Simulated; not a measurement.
Isoelectronic series with 60 electrons, all held in the configuration [Xe] 4f4 6s2, which need not be the ground one along the series. All-electron calculation, scalar-relativistic Kohn-Sham, PBE, spin-polarised, spherical densities, point nucleus; open shells are filled with parallel spins first (spin-orbit coupling, left out, can overturn this in heavy ions). Program: a radial shooting solver on a logarithmic mesh with Libxc functionals. Total energies (hartree) and orbital eigenvalues (eV) (* marks an orbital that is empty in some or all of the ions):

ion,E (hartree),4f down*,4f up,6s down,6s up
Nd,-9624.0762,-0.0824,-2.5547,-3.3837,-3.5723
Eu3+,-10841.2716,-52.5760,-56.1314,-26.6654,-26.9340
Dy6+,-12144.1330,-128.7735,-133.0931,-60.6907,-61.0549
Tm9+,-13534.1887,-223.9276,-228.9299,-103.8463,-104.2972
Hf12+,-15013.4061,-336.5265,-342.1712,-155.6111,-156.1438
Re15+,-16584.0812,-465.8137,-472.0759,-215.7756,-216.3877
Pt18+,-18248.8326,-611.3429,-618.2054,-284.2770,-284.9677
Tl21+,-20010.6275,-772.8244,-780.2747,-361.1400,-361.9093
Po24+,-21872.8264,-950.0577,-958.0859,-446.4510,-447.2996
Fr27+,-23839.2451,-1142.897,-1151.496,-540.3466,-541.2756
Th30+,-25914.2376,-1351.234,-1360.396,-643.0089,-644.0200
Np33+,-28102.8037,-1574.981,-1584.701,-754.6658,-755.7608
Cm36+,-30410.7315,-1814.070,-1824.343,-875.5944,-876.7755
Es39+,-32844.7880,-2068.441,-2079.264,-1006.127,-1007.397
No42+,-35412.9779,-2338.043,-2349.411,-1146.663,-1148.024
Db45+,-38124.9043,-2622.824,-2634.734,-1297.681,-1299.137

4f down drops below 6s down between Nd and Eu3+. 4f up drops below 6s up between Nd and Eu3+.

Cost: 16 timed runs behind this took 0.19 to 0.2 s of wall time each (median 0.19 s), on one thread (processor not recorded).
